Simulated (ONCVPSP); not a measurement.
**Pseudopotential generation for palladium (Pd): ONCV, PBEsol, scalar-relativistic.**

- Element: Pd (Z = 46)
- Generator: ONCVPSP 4.0.1
- Type: optimised norm-conserving Vanderbilt (ONCV)
- Functional: PBEsol
- Relativity: scalar-relativistic
- Frozen core: [Ar] 3d10
- Valence charge: 18
- Reference configuration: 4s2 4p6 4d10
- Partial waves: 4s: rc 1.25 bohr, ncon 4, nbas 7, qcut 8.5 1/bohr, 2 projectors, debl 1 Ha; 4p: rc 1.65 bohr, ncon 3, nbas 8, qcut 7.2 1/bohr, 2 projectors, debl 2.7 Ha; 4d: rc 1.35 bohr, ncon 5, nbas 8, qcut 7.6 1/bohr, 1 projector
- Local potential: polynomial inside 0.95 bohr (lpopt 5, dvloc0 0 Ha)
- Core correction: polynomial model core, fcfact 0.3

In the s channel the program set the typed energies aside and used -3.133, 0.250 Ha.

All-electron outer shells of the reference configuration (PBEsol, scalar-relativistic, ld1.x):

```
shell  level (eV)  outermost node (bohr)  outermost maximum (bohr)
   4s      -85.25                   0.45                      0.85
   4p      -51.14                   0.46                      0.91
   4d       -4.05                   0.45                      1.10
```

Calculated quality:

```json
{
  "Cutoffs needed": "32 Ha and 87 Ha (the cutoffs (Ha) at which the residual kinetic energy of the hardest occupied pseudo-wave falls to 1 and 0.1 mHa per electron)",
  "Ghost test": "no bound ghost flagged; GHOST(+) flagged for s at 213.0 eV",
  "Configuration tests": "1 of 4 tests not solved or not reliable",
  "rms error of d²Exc/dni dnj": "3.18 mHa without and 0.55 mHa with the model core"
}
```

Generation and tests took about 3.3 s on one core of a shared server CPU.
